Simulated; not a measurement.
Computed with an electronic-structure code on PBE0-D4/def2-TZVP structures; ΔE is electronic, products minus reactants. CBS: MP2 limit from def2 TZ/QZ plus the TZ coupled-cluster correction, frozen cores. DFT in def2-TZVPP. B3LYP here is the variant with VWN-RPA as its local correlation; programs differ in this. For Se outer-core shells are correlated without core-valence functions, which leaves a few kJ/mol of doubt a bond. Scalar relativity is left out up to krypton. One conformer a species, not always the lowest.

Reaction (redistribution): `CC[SiH2][SeH]` + `[F][Zn][CH2][SiH3]` → `[SiH3]C[SiH2][SeH]` + `C[CH2][Zn][F]`

```tsv
level	ΔE (kJ/mol)
PBE-D4	8.2
B3LYP-D4	9.0
B2PLYP	12.1
PBE	9.8
CCSD(T)/def2-TZVPP	12.4
MP2/def2-QZVPP	11.8
HF/CBS(def2)	18.1
MP2/CBS(def2)	11.4
```

Problem. What does CCSD(T)/CBS give? (Estimate.)

Solution. The program gave: +11.9 kJ/mol. The listed levels differ from it by -3.7, -2.9, 0.2, -2.1, 0.5, -0.1, 6.2, -0.5 kJ/mol.

Largest T1 diagnostic among the species: 0.015.

In def2-TZVPP, CCSD(T) changes the Hartree–Fock value by −5.1 kJ/mol (the triples alone add −0.6 kJ/mol) and MP2 by −5.7 kJ/mol.

Wall-clock times of runs on species here (9 to 12 atoms): PBE-D4/def2-TZVPP single point (4 runs), 2 to 2.5 s each; CCSD(T)/def2-TZVPP single point (2 runs), 2 to 3.2 min each. They ran on 4 threads of various Arm Neoverse and Intel Xeon processors. The hosts were shared, so the times are rough. The program was a development build.
